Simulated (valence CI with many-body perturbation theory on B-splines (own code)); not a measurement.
# At²⁺ in brief

Calculated by valence CI with perturbative core correlation (CI+MBPT): five valence electrons over a frozen Dirac-Fock core [Xe] 4f14 5d10, radial functions for each j: 9 s, 9 p, 8 d, 6 f, 3 g, 1 h, with the one-electron correlation potential Σ1 (screened to all orders), the two-electron term Σ2, the three-electron term Σ3, Breit, model QED; selected single and double excitations, second order for the rest, scaled by the run's own slope (own B-spline code, finite nucleus).

No measured levels were compared; by estimate levels hold to about 250 cm⁻¹ or 0.2 % of their energy and the worst to 1 %, as in measured heavy ions of charge 2 to 7. Core correlation moves these levels by up to 10000 cm⁻¹, and in measured spectra 5 to 20 % of such shifts remained as error; rates that hang on mixing are uncertain with them. Among the levels kept, up to 1000 cm⁻¹ of a level comes from second order outside the variational space, and about a tenth of that is noise between levels of different J, which matters for small intervals.

Levels are named by their leading jj configuration (3d3/2^4 stands for four electrons in 3d with j = 3/2), which in mixed levels can hold well under half, so a name can repeat and another be missing.

Rates and lifetimes use the calculated energies. Strong lines usually hold to 10 to 20 %, long lifetimes can be off by a factor of two.

(1) What is the ground level?

(2) Where does the other parity begin?

(3) What are the static dipole polarisabilities of the lowest levels?

(4) Name the longest-lived excited levels whose lifetime is computed, and their main decay.

(5) Among levels below 19.804 eV, which E1 lines absorb most strongly from the ground level?

(6) How well does LS coupling describe the low levels?

(7) What is the ionisation energy?

## Answers

(1) (6s^2 6p1/2^2 6p3/2) J=3/2, composition 43 % 6s²6p³ ⁴S° + 34 % 6s²6p³ ²P° + 19 % 6s²6p³ ²D°, g = 1.522.

(2) At (6s^2 6p1/2^2 7s) J=1/2, 11.619 eV.

(3) (6s^2 6p1/2^2 6p3/2) J=3/2 14.6 (tensor -0.65); (6s^2 6p1/2 6p3/2^2) J=3/2 16.1 (tensor -0.10); (6s^2 6p1/2 6p3/2^2) J=5/2 16.3; (6s^2 6p1/2 6p3/2^2) J=1/2 16.6 bohr³, of which the core gives 1.79.

(4) (6s^2 6p1/2 6p3/2 6d5/2) J=9/2 at 15.944 eV lives 181 ms, mostly by E2 to (6s^2 6p1/2^2 6d5/2) J=5/2; (6s^2 6p1/2 6p3/2^2) J=5/2 at 3.619 eV lives 15.0 ms, mostly by M1 to (6s^2 6p1/2^2 6p3/2) J=3/2; (6s^2 6p1/2 6p3/2^2) J=3/2 at 2.882 eV lives 3.66 ms, mostly by M1 to (6s^2 6p1/2^2 6p3/2) J=3/2.

(5) to (6s^2 6p1/2 6p3/2 6d3/2) J=5/2 at 74.72 nm, f = 1.10; to (6s^2 6p1/2 6p3/2 6d3/2) J=3/2 at 71.46 nm, f = 0.563; to (6s^2 6p1/2 6p3/2 6d5/2) J=3/2 at 72.31 nm, f = 0.390.

(6) Among the lowest 20 levels the leading LS term, summed over configurations, holds 57 % on average. For single configurations the figures are 50 % in LS and 79 % in jj coupling. Terms mix most in the J = 3/2 level at 15.373 eV, where the leading one holds 27 %.

(7) 26.498 eV; NIST lists 26.58 ± 0.05 eV (semi-empirical).

Run time: the calculation behind this took 15 min of wall time on one thread of Intel Xeon at 2.3 GHz. The host was shared with other jobs.
